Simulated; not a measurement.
The same path of BCl2H3Si + ClH (9 atoms, charge 0, multiplicity 1) was run twice with different band settings. Lost on the way: B1–Si2, H5–Cl6. Made: B1–Cl6, Si2–H5.

Theory: RKS PBE0-D4/def2-SVP.

Relaxed end points:

```xyz
9
Properties=species:S:1:pos:R:3
B -0.727 -0.348 0.807
Si 0.291 1.233 0.065
Cl -2.471 -0.410 0.747
Cl 0.112 -1.662 1.633
H 0.840 -2.144 -0.955
Cl 0.337 -1.634 -2.027
H -0.344 1.745 -1.185
H 0.238 2.321 1.097
H 1.725 0.898 -0.181
```

```xyz
9
Properties=species:S:1:pos:R:3
B -1.099 -1.780 0.438
Si 0.877 1.425 -0.348
Cl -2.301 -0.536 0.203
Cl -0.255 -1.895 1.958
H 0.930 0.033 -0.888
Cl -0.745 -2.901 -0.846
H -0.150 2.207 -1.098
H 0.525 1.384 1.101
H 2.218 2.063 -0.520
```

Common settings: movable images 5; climbing image yes; spring 5.0 eV/Å²; optimiser quadratic models (default); start path through a guess of the saddle point; iteration limit 60; end points relaxed.

| run | force threshold |
| --- | --- |
| 1 | 0.05 eV/Å |
| 2 | 0.2 eV/Å |

(1) What does each run give, and how far can it be trusted?

## Answers

(1) Run 1: converged after 37 iterations, highest image 0.869 eV above the first end. Neighbouring images differ by up to 1.5 eV, so the band resolves the path poorly. A vibrational analysis at the climbing image gives one clearly imaginary mode, 680i cm⁻¹: a first-order saddle point.
Run 2: converged after 21 iterations, highest image 0.869 eV above the first end. The threshold of 0.2 eV/Å is loose, so the images may lie well off the minimum-energy path. Neighbouring images differ by up to 1.5 eV, so the band resolves the path poorly. Another band between the same ends (5 images) ends at a top of the same energy, where a vibrational analysis finds 1 clearly imaginary mode.
The orbitals stay closed-shell, which can raise the energy where a bond breaks towards radicals; this wasn't checked here.

Wall time of the runs: PBE0-D4/def2-SVP relaxation (2 runs, 9 atoms), 45 to 58 s each; PBE0-D4/def2-SVP vibrational analysis, 83 s; PBE0-D4/def2-SVP path search (2 runs, 9 atoms), 4.4 to 7 min each. They ran on 2 threads of Arm Neoverse V2. Launch command: `dft run input.yaml --threads 2 --pin off --max-ram 3072MiB --backend cpu --events-out ev --progress --plain --runs-dir out`. This isn't a like-for-like benchmark. The hosts were shared, so the times are rough. The program was a development build.
